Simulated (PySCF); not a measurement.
Ligand exchange on a metal centre used in film growth or etching (Zn F-N(CH3)2). Gas-phase values, no solvent. One relaxed conformer stands for each flexible species; it need not be the lowest.

Level of theory: PySCF with PBE-D3(BJ)/def2-TZVP // TPSS-D3(BJ)/def2-SVP. 

| species | HOMO–LUMO gap (eV) | coordination number |
|---|---|---|
| 0 of 2 F replaced by N(CH3)2 ([Zn(F)2]) | 5.60 | 2 |
| 1 of 2 F replaced by N(CH3)2 ([Zn(F)(N(CH3)2)]) | 3.08 | 2 |
| 2 of 2 F replaced by N(CH3)2 | 3.40 | 2 |
